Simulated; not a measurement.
The platinum ion Pt62+, configuration [Ne] 3s1.75 3p4 3d0.25 (fractional occupations, a model configuration). Calculated with a radial shooting solver on a logarithmic mesh with Libxc functionals: Dirac Kohn-Sham, exchange-only PBE, spin-unpolarised, spherical densities, point nucleus; open shells fill j = l - 1/2 first.

Radial electron density D(r) = 4 pi r^2 rho(r):

r (bohr),D(r) (e/bohr)
0.001227,13.56
0.001523,18.46
0.00189,24.85
0.002346,33.00
0.002911,43.07
0.003613,55.04
0.004485,68.53
0.005566,82.63
0.006853,95.38
0.008505,105.8
0.01056,111.3
0.0131,110.7
0.01626,105.1
0.02018,98.27
0.02504,96.45
0.03108,104.0
0.03858,118.6
0.04788,128.9
0.05942,121.2
0.07375,93.49
0.09153,62.26
0.1136,47.29
0.141,47.52
0.175,43.30
0.2172,26.59
0.2695,9.703
0.3345,1.909
0.4151,0.1789
0.5152,0.006833

D(r) has 3 maxima, at r = 0.0115, 0.0494, 0.147 bohr, and minima at 0.0237, 0.122 bohr, inside which lie 2.09, 10.76 electrons.

Run time: the calculation behind this needed 0.1 s of wall time on one thread (processor not recorded).
